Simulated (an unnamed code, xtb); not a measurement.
One start, two levels: SnCl3 (intended: SMILES [Cl][Sn]([Cl])[Cl]), all coordinates scaled by 0.88.

```xyz
4

Sn    -0.3919     0.3706     0.2808
Cl     0.0998     1.0413    -1.6761
Cl     1.4466     0.1882     1.3314
Cl    -1.1544    -1.6001     0.0638
```
Charge 0, spin multiplicity 2.

With GFN2-xTB as run in xtb the first stationary point (minimum) lies 32.9 kcal/mol below the start; the intended bonds are there; point group C3v.

Question: What does PBE0/def2-TZVP with def2 ECPs, unrestricted as run in the unnamed code give from the same start?

Answer: The same connectivity: the first stationary point (minimum) lies 28.5 kcal/mol below the start; the intended bonds are there; point group C3v.
Bond lengths (Å): Sn1–Cl2 2.332, Sn1–Cl3 2.332, Sn1–Cl4 2.332; angles (°): Cl2–Sn1–Cl3 107.8, Cl2–Sn1–Cl4 107.8, Cl3–Sn1–Cl4 107.8. Spin–orbit coupling is left out, which matters for heavy atoms.
GFN2-xTB: This xTB method has no spin polarisation; the multiplicity only sets the occupations.
PBE0: <S²> = 0.75. Bonds are judged by distance (1.2 times the sum of covalent radii, 1.32 for bridging hydrogen, 1.5 where pieces are held stiffly; atoms across a flat four-ring of two O, N, S or halogen bridges, and doubly bridged s-block atoms, are not joined).
